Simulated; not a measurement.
Consider the formal exchange of groups at a B–C bond: `C[SiH2]CB(F)F` + trifluoromethane → `FB(F)C(F)(F)F` + `C[SiH2]C`.

Calculated with an electronic-structure code (gas phase, PBE0-D4/def2-TZVP geometries, no zero-point term in ΔE). CBS: MP2 limit from def2 TZ/QZ plus the TZ coupled-cluster correction, frozen cores. This one scheme is used for every species. One conformer a species, not always the lowest.

`C[SiH2]CB(F)F`:

Z-matrix (Å, degrees):
```
C
Si 1 1.867
H 1 1.093 2 111.1
H 1 1.093 2 110.9 3 -120.0
H 1 1.092 2 110.7 3 120.1
C 2 1.891 1 111.1 3 60.3
H 2 1.489 1 110.4 3 -179.7
H 2 1.489 1 110.3 3 -60.4
B 6 1.543 2 112.1 1 -60.9
H 6 1.093 2 107.0 1 177.0
H 6 1.094 2 106.4 1 60.4
F 9 1.324 6 122.3 2 -92.0
F 9 1.326 6 121.9 2 85.6
```

`FC(F)F`:

```xyz
5

F    -0.123    1.217    0.473
C    -0.048   -0.012   -0.034
F     1.066   -0.104   -0.757
F     0.028   -0.880    0.972
H    -0.923   -0.222   -0.654
```

`FB(F)C(F)(F)F`:

```xyz
7

F     1.786    0.676   -0.479
B     0.729   -0.080   -0.598
F     0.659   -0.968   -1.552
C    -0.508    0.068    0.430
F    -1.635    0.383   -0.229
F    -0.728   -1.090    1.074
F    -0.303    1.011    1.353
```

`C[SiH2]C`:

```xyz
11

C    -1.107   -0.097   -1.125
Si    0.596   -0.212   -0.357
C     0.569    0.288    1.447
H    -1.083   -0.390   -2.177
H    -1.492    0.925   -1.068
H    -1.812   -0.753   -0.609
H     1.539    0.670   -1.103
H     1.104   -1.609   -0.478
H     0.221    1.318    1.561
H     1.566    0.218    1.888
H    -0.100   -0.360    2.021
```

```csv
level,ΔE (kJ/mol)
CCSD/def2-TZVPP,57.9
HF/def2-QZVPP,58.1
```

What does CCSD(T)/CBS give? (An estimate is asked.)

The calculation gave: +57.3 kJ/mol. The listed levels differ from it by 0.6, 0.8 kJ/mol.

Largest T1 diagnostic among the species: 0.013.

From PBE to PBE0 (25 % exact exchange), in def2-TZVPP and without D4, ΔE moves by +5.9 kJ/mol.

CCSD(T)/CBS has its own doubt, a few kJ/mol and more with outer-core shells, so smaller differences from it don't rank the levels.

Wall-clock times of runs on species here (5 to 13 atoms): PBE0-D4/def2-TZVPP single point (4 runs), 0.65 to 3.6 s each on 2 to 4 threads, plus one NVIDIA H100 GPU for one of the runs; MP2/def2-QZVPP single point (3 runs), 3.2 to 17 s each on 2 to 4 threads, plus one NVIDIA H100 GPU for one of the runs; CCSD(T)/def2-TZVPP single point (4 runs), 4.3 s to 2.9 min each on 2 to 4 threads, plus one NVIDIA H100 GPU for one of the runs; PBE0-D4/def2-TZVP vibrational analysis (3 runs), 11 to 87 s each on 2 to 4 threads. They ran on AMD EPYC 7R13 or Arm Neoverse V2 (where recorded). Some hosts and some GPUs were shared, and the program was a development build.
